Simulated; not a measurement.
A short molecular-dynamics run on Hf(C5H4Me)Me3 (C₉H₁₆Hf).

```yaml
crystal:
  periodic: [false, false, false]
  atoms:
    - {symbol: Hf, position_ang: [-0.146957, 0.352199, -0.640195]}
    - {symbol: C, position_ang: [0.319513, -0.766132, 1.608049]}
    - {symbol: C, position_ang: [0.900959, -2.146617, 1.648278]}
    - {symbol: C, position_ang: [1.050456, 0.456966, 1.594730]}
    - {symbol: C, position_ang: [0.120535, 1.534202, 1.584226]}
    - {symbol: C, position_ang: [-1.186505, 0.985988, 1.582981]}
    - {symbol: C, position_ang: [-1.064174, -0.432961, 1.593537]}
    - {symbol: H, position_ang: [0.208040, -2.888626, 1.224583]}
    - {symbol: H, position_ang: [1.110511, -2.446270, 2.689640]}
    - {symbol: H, position_ang: [1.851052, -2.204986, 1.094763]}
    - {symbol: H, position_ang: [2.137456, 0.546789, 1.595540]}
    - {symbol: H, position_ang: [0.369339, 2.596138, 1.553021]}
    - {symbol: H, position_ang: [-2.118760, 1.551266, 1.557822]}
    - {symbol: H, position_ang: [-1.887173, -1.149122, 1.589349]}
    - {symbol: C, position_ang: [1.903803, 0.334163, -1.517425]}
    - {symbol: H, position_ang: [2.535699, -0.524320, -1.224054]}
    - {symbol: H, position_ang: [2.486800, 1.250260, -1.306537]}
    - {symbol: H, position_ang: [1.780850, 0.279108, -2.619137]}
    - {symbol: C, position_ang: [-1.166704, 2.102948, -1.569521]}
    - {symbol: H, position_ang: [-1.020575, 2.028037, -2.667127]}
    - {symbol: H, position_ang: [-0.780089, 3.091301, -1.260410]}
    - {symbol: H, position_ang: [-2.259108, 2.114943, -1.394278]}
    - {symbol: C, position_ang: [-1.153966, -1.429612, -1.526575]}
    - {symbol: H, position_ang: [-2.237406, -1.498956, -1.316278]}
    - {symbol: H, position_ang: [-0.706590, -2.401671, -1.247396]}
    - {symbol: H, position_ang: [-1.046989, -1.335035, -2.627585]}
basis:
  gaussian: {orbitals: def2-SVP}
hamiltonian: {xc: {name: r2SCAN}, dispersion: d3bj}
md: {timestep: 1 fs, n_steps: 25, ensemble: nve, temperature: 1000, initial_velocities: maxwell_boltzmann, seed: 323}
scf: {omitted_lower_state_checks: [starts]}
```

```sh
$ dft run in.yaml --threads 2 --pin off --events-out ev --progress --plain --max-ram 32768MiB --backend cuda --devices 0, --max-vram 18GiB
```

| step | time (fs) | potential energy (eV) | kinetic (eV) | T (K) | conserved (eV) |
| --- | --- | --- | --- | --- | --- |
| 0 | 0.0 | -10889.5405 | 3.1022 | 1000 | -10886.4383 |
| 1 | 1.0 | -10889.1437 | 2.7274 | 879 | -10886.4162 |
| 2 | 2.0 | -10888.3823 | 2.0282 | 654 | -10886.3541 |
| 3 | 3.0 | -10888.1036 | 1.7364 | 560 | -10886.3673 |
| 4 | 4.0 | -10888.1826 | 1.7814 | 574 | -10886.4012 |
| 5 | 5.0 | -10888.1015 | 1.7019 | 549 | -10886.3996 |
| 6 | 6.0 | -10887.8018 | 1.4109 | 455 | -10886.3909 |
| 7 | 7.0 | -10887.4278 | 1.0560 | 340 | -10886.3718 |
| 8 | 8.0 | -10887.2953 | 0.9436 | 304 | -10886.3517 |
| 9 | 9.0 | -10887.6757 | 1.3040 | 420 | -10886.3718 |
| 10 | 10.0 | -10888.2764 | 1.8664 | 602 | -10886.4101 |
| 11 | 11.0 | -10888.5312 | 2.1085 | 680 | -10886.4227 |
| 12 | 12.0 | -10888.2744 | 1.8816 | 607 | -10886.3928 |
| 13 | 13.0 | -10887.9396 | 1.5695 | 506 | -10886.3701 |
| 14 | 14.0 | -10887.8750 | 1.4980 | 483 | -10886.3770 |
| 15 | 15.0 | -10887.9786 | 1.5851 | 511 | -10886.3935 |
| 16 | 16.0 | -10887.9847 | 1.5845 | 511 | -10886.4002 |
| 17 | 17.0 | -10887.7715 | 1.3805 | 445 | -10886.3910 |
| 18 | 18.0 | -10887.4844 | 1.1159 | 360 | -10886.3685 |
| 19 | 19.0 | -10887.4552 | 1.0944 | 353 | -10886.3608 |
| 20 | 20.0 | -10887.7917 | 1.4092 | 454 | -10886.3825 |
| 21 | 21.0 | -10888.1789 | 1.7715 | 571 | -10886.4074 |
| 22 | 22.0 | -10888.2635 | 1.8598 | 600 | -10886.4036 |
| 23 | 23.0 | -10888.1087 | 1.7253 | 556 | -10886.3834 |
| 24 | 24.0 | -10887.9941 | 1.6090 | 519 | -10886.3851 |
| 25 | 25.0 | -10887.9472 | 1.5655 | 505 | -10886.3818 |

Velocities are drawn at the set temperature; a run this short doesn't reach equilibrium.

In the def2 sets Hf takes a core potential; there is no spin–orbit coupling.

Frames (Å, forces in eV/Å):

```xyz
26
time=0.0 fs
Hf   -0.147    0.352   -0.640   -0.002    0.001    0.012
C     0.320   -0.766    1.608    0.000    0.001    0.006
C     0.901   -2.147    1.648   -0.004    0.011    0.010
C     1.050    0.457    1.595   -0.022    0.009   -0.006
C     0.121    1.534    1.584   -0.001   -0.028    0.001
C    -1.187    0.986    1.583    0.017   -0.019   -0.008
C    -1.064   -0.433    1.594    0.009    0.025   -0.007
H     0.208   -2.889    1.225    0.004    0.003    0.002
H     1.111   -2.446    2.690    0.005   -0.005   -0.013
H     1.851   -2.205    1.095   -0.005   -0.002   -0.001
H     2.137    0.547    1.596    0.012   -0.004    0.001
H     0.369    2.596    1.553    0.001    0.013    0.004
H    -2.119    1.551    1.558   -0.010    0.009    0.002
H    -1.887   -1.149    1.589   -0.003   -0.014    0.002
C     1.904    0.334   -1.517    0.011   -0.008    0.006
H     2.536   -0.524   -1.224   -0.006    0.008   -0.002
H     2.487    1.250   -1.307   -0.005   -0.001   -0.001
H     1.781    0.279   -2.619    0.003    0.001   -0.001
C    -1.167    2.103   -1.570   -0.002    0.006   -0.002
H    -1.021    2.028   -2.667   -0.002    0.002    0.001
H    -0.780    3.091   -1.260   -0.001   -0.007   -0.003
H    -2.259    2.115   -1.394    0.006   -0.001   -0.002
C    -1.154   -1.430   -1.527   -0.002   -0.017    0.007
H    -2.237   -1.499   -1.316    0.009    0.006   -0.003
H    -0.707   -2.402   -1.247   -0.007    0.013   -0.005
H    -1.047   -1.335   -2.628   -0.003   -0.002    0.002
26
time=3.0 fs
Hf   -0.145    0.346   -0.638    0.208    1.025   -0.257
C     0.294   -0.737    1.591    1.548   -2.009   -0.131
C     0.861   -2.163    1.649    2.346    0.779    0.786
C     1.074    0.463    1.575   -0.123    0.835    0.572
C     0.128    1.541    1.595   -0.265   -1.004   -0.314
C    -1.176    0.947    1.574    3.383    1.667    0.195
C    -1.073   -0.397    1.617   -2.039   -4.270   -0.343
H     0.277   -2.954    1.201   -1.083   -0.345    0.441
H     1.233   -2.342    2.725   -0.976   -0.276   -1.200
H     1.826   -2.346    1.076   -0.641    0.954    0.290
H     2.172    0.621    1.702   -0.796   -0.513   -0.395
H     0.318    2.605    1.524    0.188    0.297    0.114
H    -2.009    1.490    1.615   -3.858    2.366    0.008
H    -2.006   -1.140    1.584    2.268    1.499    0.136
C     1.887    0.337   -1.521    0.355    1.380    0.704
H     2.537   -0.484   -1.242    0.358   -0.665    0.057
H     2.495    1.265   -1.321   -0.411   -0.408    0.148
H     1.777    0.368   -2.597   -0.189   -0.304   -0.921
C    -1.190    2.132   -1.587    3.296   -0.826   -0.398
H    -1.225    2.001   -2.686    0.927    0.442   -0.186
H    -0.839    3.105   -1.211    0.020    0.150   -0.470
H    -2.189    2.058   -1.448   -4.084   -0.116    1.341
C    -1.107   -1.386   -1.520   -1.163   -2.200   -2.142
H    -2.245   -1.390   -1.349    1.165   -0.120    0.064
H    -0.714   -2.445   -1.258   -0.611    1.359   -0.147
H    -1.067   -1.400   -2.716    0.175    0.299    2.049
26
time=6.0 fs
Hf   -0.142    0.339   -0.636    0.232    1.775   -0.369
C     0.279   -0.722    1.573    1.994   -2.771    0.012
C     0.835   -2.174    1.655    1.109    0.431   -0.409
C     1.096    0.475    1.559   -1.679    0.457    0.789
C     0.134    1.542    1.603   -0.049   -0.224   -0.583
C    -1.148    0.925    1.567   -3.254    7.650    0.893
C    -1.095   -0.391    1.639    1.139   -3.577   -0.561
H     0.264   -3.037    1.220   -0.640    0.779    1.182
H     1.278   -2.263    2.672   -0.879   -0.716   -0.029
H     1.755   -2.411    1.076    0.104    1.124   -0.311
H     2.151    0.654    1.776    0.105   -0.562   -0.521
H     0.281    2.631    1.504    0.187   -0.412    0.235
H    -2.143    1.575    1.666    2.107   -1.431   -0.488
H    -1.958   -1.024    1.589   -0.296   -0.781    0.114
C     1.873    0.348   -1.520    0.676    0.229   -0.530
H     2.560   -0.490   -1.258   -0.321    0.071   -0.288
H     2.474    1.252   -1.323   -0.018    0.234    0.373
H     1.759    0.430   -2.637   -0.087   -0.506    0.417
C    -1.197    2.155   -1.607   -2.710   -1.993    0.230
H    -1.356    2.012   -2.715    1.097    0.716    0.383
H    -0.898    3.131   -1.199   -0.129    0.247   -0.605
H    -2.375    2.001   -1.405    2.076    0.446    0.438
C    -1.068   -1.357   -1.528   -1.155   -1.643   -1.565
H    -2.168   -1.290   -1.373    0.023   -0.109    0.422
H    -0.766   -2.390   -1.277   -0.072    0.004    0.442
H    -1.071   -1.439   -2.651    0.439    0.561    0.329
26
time=9.0 fs
Hf   -0.140    0.334   -0.635    0.195    2.281   -0.404
C     0.278   -0.726    1.556    1.296   -2.387    0.449
C     0.818   -2.182    1.657   -0.239    0.767   -1.400
C     1.106    0.489    1.548   -2.563   -0.518    0.710
C     0.140    1.542    1.607   -0.064    0.184   -0.575
C    -1.140    0.952    1.566   -3.300    4.487    1.125
C    -1.107   -0.406    1.656    3.640    0.417   -0.842
H     0.194   -3.060    1.332   -0.317    1.008    0.846
H     1.254   -2.242    2.624    0.005   -0.736    1.598
H     1.693   -2.383    1.050    0.652    0.551   -0.751
H     2.138    0.640    1.806    0.755   -0.374   -0.468
H     0.261    2.629    1.504    0.360   -0.246    0.239
H    -2.136    1.566    1.678    1.935   -1.013   -0.517
H    -1.949   -0.982    1.603   -2.168   -2.196    0.007
C     1.864    0.362   -1.522    0.716   -0.333   -0.849
H     2.560   -0.493   -1.296   -0.502    0.342   -0.278
H     2.450    1.256   -1.294    0.170    0.447    0.333
H     1.733    0.451   -2.648   -0.028   -0.410    0.747
C    -1.220    2.164   -1.625   -2.903   -1.559    1.257
H    -1.395    2.080   -2.719    0.743    0.433   -0.001
H    -0.967    3.175   -1.238   -0.146   -0.179   -0.512
H    -2.422    1.977   -1.322    2.717    0.514   -0.182
C    -1.037   -1.339   -1.545   -0.586   -0.452    0.993
H    -2.092   -1.198   -1.363   -1.159    0.117    0.531
H    -0.825   -2.338   -1.257    0.345   -1.449    0.889
H    -1.039   -1.435   -2.578    0.446    0.303   -2.942
26
time=12.0 fs
Hf   -0.137    0.330   -0.633    0.238    2.734   -0.406
C     0.287   -0.747    1.542    0.249   -1.058    0.994
C     0.800   -2.184    1.651    1.578    1.217    0.395
C     1.099    0.500    1.543   -0.984   -1.470    0.825
C     0.145    1.542    1.606   -0.312    0.152   -0.340
C    -1.152    1.010    1.573    3.077   -3.024    0.485
C    -1.097   -0.422    1.667   -0.820    0.094   -1.209
H     0.093   -3.004    1.512   -0.412    0.191   -0.237
H     1.221   -2.281    2.682   -0.150   -0.170   -0.389
H     1.674   -2.309    0.969   -0.388   -0.210    0.192
H     2.174    0.593    1.794   -0.493   -0.214   -0.690
H     0.273    2.610    1.524    0.553    0.481    0.140
H    -2.008    1.495    1.651   -4.178    2.837    0.131
H    -2.073   -1.091    1.619    2.353    1.091    0.158
C     1.860    0.373   -1.530    0.573    0.760    0.523
H     2.523   -0.475   -1.355    0.251   -0.392    0.116
H     2.435    1.291   -1.239   -0.258   -0.360   -0.107
H     1.704    0.440   -2.608   -0.161    0.017   -0.597
C    -1.262    2.162   -1.635    0.964   -0.358    0.825
H    -1.372    2.184   -2.723    0.178   -0.179   -0.400
H    -1.045    3.206   -1.319    0.229   -0.271   -0.010
H    -2.260    1.993   -1.249   -1.018   -0.158    0.273
C    -1.011   -1.327   -1.559   -1.449   -2.577   -1.074
H    -2.093   -1.099   -1.314    0.356   -0.129   -0.191
H    -0.861   -2.380   -1.174   -0.057    0.758   -0.271
H    -0.972   -1.402   -2.691    0.084    0.237    0.865
26
time=15.0 fs
Hf   -0.135    0.327   -0.632    0.088    2.787   -0.537
C     0.297   -0.775    1.535   -0.754    1.089    1.419
C     0.793   -2.178    1.648    0.953    0.248    1.396
C     1.084    0.501    1.544   -0.293   -2.424    0.509
C     0.148    1.544    1.604    0.095    1.197   -0.110
C    -1.152    1.052    1.584   -1.890   -2.271    0.643
C    -1.091   -0.436    1.670   -0.494    1.389   -1.148
H    -0.035   -2.924    1.674    0.437    0.256   -1.024
H     1.180   -2.335    2.718    0.178    0.344   -1.265
H     1.629   -2.254    0.901   -0.597   -0.973    0.556
H     2.178    0.530    1.725   -0.589    0.136   -0.501
H     0.330    2.622    1.557    0.352   -0.087    0.057
H    -2.123    1.600    1.625    0.886   -0.107   -0.122
H    -2.029   -1.128    1.648    1.858    1.090    0.047
C     1.860    0.390   -1.535    0.261    0.238    0.543
H     2.503   -0.484   -1.406    0.330   -0.257    0.255
H     2.403    1.301   -1.192   -0.065   -0.287   -0.331
H     1.661    0.428   -2.608   -0.097    0.330   -0.527
C    -1.297    2.158   -1.640    3.200    0.256   -0.754
H    -1.334    2.271   -2.751   -0.473   -0.845    0.370
H    -1.104    3.216   -1.399    0.542    0.052    0.575
H    -2.192    1.995   -1.143   -2.922   -0.547    0.564
C    -0.995   -1.332   -1.579   -1.575   -2.170   -1.126
H    -2.072   -1.012   -1.279    0.909   -0.372   -0.691
H    -0.898   -2.373   -1.109   -0.034    1.014   -0.879
H    -0.897   -1.350   -2.756   -0.307   -0.085    2.082
26
time=18.0 fs
Hf   -0.132    0.325   -0.631   -0.262    2.528   -0.694
C     0.302   -0.795    1.538   -1.156    3.041    1.502
C     0.792   -2.170    1.653   -1.283   -0.386    0.773
C     1.066    0.484    1.548   -0.942   -2.373    0.082
C     0.152    1.554    1.601    0.319    1.039    0.052
C    -1.161    1.076    1.599   -3.214   -1.422    0.377
C    -1.086   -0.439    1.664    3.535    4.828   -1.035
H    -0.128   -2.824    1.751    0.968    0.023   -1.314
H     1.158   -2.363    2.661    1.020    0.264    0.284
H     1.540   -2.279    0.872    0.215   -1.238   -0.185
H     2.140    0.477    1.615    0.563    0.366   -0.133
H     0.416    2.629    1.593   -0.031   -0.478   -0.082
H    -2.209    1.719    1.593    2.968   -1.680    0.044
H    -1.857   -1.097    1.680   -2.738   -2.148    0.039
C     1.861    0.407   -1.536   -0.163   -1.490   -0.839
H     2.506   -0.509   -1.437   -0.211    0.646    0.154
H     2.368    1.293   -1.170    0.531    0.520   -0.159
H     1.613    0.444   -2.645    0.272    0.381    0.801
C    -1.312    2.155   -1.648   -0.620   -0.344    1.862
H    -1.334    2.289   -2.756   -0.801   -1.025    0.219
H    -1.120    3.227   -1.433    0.369   -0.178    0.770
H    -2.329    1.959   -1.014    1.528    0.376   -2.105
C    -0.990   -1.352   -1.607   -0.634    0.393    1.130
H    -1.984   -0.952   -1.299   -0.352   -0.057   -0.497
H    -0.937   -2.297   -1.110    0.190   -1.284   -0.069
H    -0.845   -1.305   -2.668   -0.072   -0.301   -0.975
26
time=21.0 fs
Hf   -0.130    0.325   -0.630   -0.396    2.218   -0.765
C     0.299   -0.795    1.551   -0.365    3.119    1.074
C     0.783   -2.165    1.664   -0.582   -0.271   -0.474
C     1.043    0.451    1.553    0.337   -0.709   -0.106
C     0.158    1.570    1.598   -0.204   -1.034    0.120
C    -1.190    1.090    1.617    1.781   -2.536    0.034
C    -1.061   -0.412    1.651   -0.911    1.430   -0.454
H    -0.148   -2.728    1.721    0.021   -0.966   -0.672
H     1.218   -2.370    2.623    0.928    0.065    0.787
H     1.460   -2.404    0.835   -0.029   -0.574    0.054
H     2.136    0.455    1.492   -0.074    0.320    0.128
H     0.501    2.602    1.623   -0.146    0.208   -0.195
H    -2.070    1.711    1.564   -0.513    0.037    0.148
H    -1.849   -1.192    1.716    0.026    0.704   -0.121
C     1.862    0.416   -1.543   -0.157   -0.459   -0.167
H     2.498   -0.488   -1.454    0.074    0.272    0.117
H     2.373    1.318   -1.165    0.217   -0.032   -0.334
H     1.586    0.491   -2.626    0.250    0.288    0.331
C    -1.329    2.149   -1.643   -0.747   -0.389    2.151
H    -1.400    2.223   -2.742   -0.555   -0.672   -0.048
H    -1.105    3.222   -1.404    0.167   -0.546    0.416
H    -2.363    1.949   -1.046    1.646    0.443   -1.791
C    -0.990   -1.370   -1.626    0.360    0.412    1.927
H    -1.927   -0.897   -1.360   -1.350    0.192   -0.170
H    -0.962   -2.314   -1.124    0.029   -1.193   -0.146
H    -0.796   -1.284   -2.656    0.193   -0.327   -1.846
26
time=25.0 fs
Hf   -0.127    0.326   -0.630   -0.585    1.723   -0.798
C     0.292   -0.763    1.581    0.308   -0.201    0.222
C     0.767   -2.162    1.675    0.613   -1.359   -0.178
C     1.018    0.403    1.557    2.367    2.849   -0.407
C     0.163    1.580    1.595   -0.048   -1.997    0.133
C    -1.203    1.076    1.642    2.655   -0.198   -0.383
C    -1.041   -0.362    1.630   -3.885   -1.647    0.380
H    -0.174   -2.725    1.609    0.125   -0.657    0.688
H     1.381   -2.364    2.626   -1.023    0.173   -1.105
H     1.345   -2.622    0.808   -0.188    1.036    0.641
H     2.110    0.461    1.353   -0.487   -0.018    0.568
H     0.591    2.589    1.637   -0.521   -0.009   -0.249
H    -2.029    1.764    1.537   -0.735   -0.307    0.261
H    -1.841   -1.223    1.742    1.084    2.092   -0.365
C     1.861    0.424   -1.551   -0.012    0.932    0.986
H     2.508   -0.441   -1.463    0.443   -0.445   -0.061
H     2.401    1.340   -1.202   -0.083   -0.397   -0.188
H     1.575    0.591   -2.585   -0.011    0.016   -0.836
C    -1.354    2.137   -1.619    3.603   -0.874   -1.177
H    -1.544    2.056   -2.719    0.645    0.222    0.277
H    -1.060    3.153   -1.319    0.129    0.090   -0.208
H    -2.287    1.978   -1.263   -3.834   -0.478    1.794
C    -0.986   -1.391   -1.636   -0.276   -0.260   -0.704
H    -1.985   -0.826   -1.473    0.520   -1.020   -0.335
H    -0.997   -2.443   -1.183   -0.291    1.204   -0.978
H    -0.727   -1.305   -2.786   -0.514   -0.469    2.021
```

Run time 2.9 min (2 threads of AMD EPYC 7R13 on a shared host and a share (18 GiB) of an NVIDIA H100 80GB HBM3), peak host memory 0.95 GiB.
